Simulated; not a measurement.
Ar+, 17 electrons, occupied as [Ne] 3s2 3p5. All-electron calculation, non-relativistic Kohn-Sham, TPSS, spin-polarised, spherical densities, point nucleus; open shells are filled with parallel spins first; meta-GGA in the generalised Kohn-Sham scheme. Program: a radial shooting solver on a logarithmic mesh with Libxc functionals.

Normalised radial functions P(r) = r R(r), r in bohr:

r,2p down,3p down
0.004009,0.0028,0.0009
0.005097,0.0045,0.0014
0.006479,0.0073,0.0022
0.008237,0.0115,0.0036
0.01047,0.0183,0.0057
0.01331,0.0288,0.0089
0.01692,0.0451,0.0140
0.02151,0.0700,0.0216
0.02735,0.1075,0.0332
0.03477,0.1629,0.0503
0.0442,0.2428,0.0749
0.05618,0.3545,0.1091
0.07142,0.5041,0.1545
0.0908,0.6944,0.2114
0.1154,0.9196,0.2768
0.1467,1.1614,0.3425
0.1865,1.3848,0.3934
0.2371,1.5390,0.4067
0.3015,1.5693,0.3562
0.3832,1.4444,0.2219
0.4872,1.1765,0.0012
0.6193,0.8239,-0.2797
0.7873,0.4808,-0.5635
1.001,0.2257,-0.7785
1.272,0.0816,-0.8520
1.617,0.0215,-0.7751
2.056,0.0037,-0.5896
2.614,0.0004,-0.3674
3.323,0.0000,-0.1862
4.224,0.0000,-0.0733
5.37,0.0000,-0.0208

2p down: eigenvalue -244.24 eV, 0 radial nodes, <r> = 0.377 bohr, 90 % of the charge inside 0.624 bohr. 3p down: eigenvalue -21.655 eV, 1 radial node at r = 0.488 bohr, <r> = 1.56 bohr, 90 % of the charge inside 2.43 bohr.

Cost: the calculation behind this took 0.09 s (wall time) on one thread (processor not recorded).
